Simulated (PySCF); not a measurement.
NMR data simulated for an unnamed compound:

1H NMR (600 MHz, computed): δ 5.84 (m, 1H), 5.24 (m, 1H), 5.21 (s, 3H), 5.19 (m, 1H), 1.66 (d, 2H), 0.12 (s, 6H).

13C{1H} NMR (computed): δ 132.7 (CH), 114.1 (CH2), 30.6 (CH2), -0.2 (CH3).

Computational details: σ from GIAO-KT2/pcSseg-1, structure optimised with PBE0-D3(BJ)/def2-SVP, in PySCF 2.14 (in vacuum, averaged over atoms made equivalent by symmetry, fast rotation or ring inversion, relativity neglected, single conformer).

Referencing at the same level of theory: TMS for 1H and 13C.

Task: Which of these does the molecule contain: a CH3CH2 unit, a methoxy group, an N-methyl group, a non-aromatic C=C double bond, a Si–CH3 group, a vinyl group CH=CH2?

Result: 
- A CH3CH2 unit: no.
- A methoxy group: no.
- An N-methyl group: no.
- A non-aromatic C=C double bond: yes.
- A Si–CH3 group: yes (δC -0.2; δH 0.12 (s)).
- A vinyl group CH=CH2: yes (δC 114.1, 132.7; δH 5.24 (m), 5.19 (m), 5.84 (m)).

The data belong to `C=CC[Si](C)(C)O[SiH3]`, C5H14OSi2; they needn't prove each group on their own.

Carbon signals by region: 2 in the sp2 and nitrile region (100–160 ppm), 2 below 50 ppm.

Shifts are as computed. Against solution values, carbons near 30 ppm lie about +2 ppm off and those near 130 ppm about -5 ppm. Of 1211 compounds with measured shifts, 218 miss one by over three times the rms of a fit or turn the order of signals round; such compounds aren't used in these exercises. No couplings were computed; multiplicities are counted from neighbouring protons, with m where these are inequivalent, close in shift, in a saturated or five-membered ring or joined by F or P, and br s for small geminal =CH2 splittings.

Run time: the KT2/pcSseg-1 NMR shielding run behind this (22 atoms in its input) needed 1.7 min on one thread of Arm Neoverse N1, with a peak memory of 0.93 GiB. The host was shared with other jobs, which can slow a run.
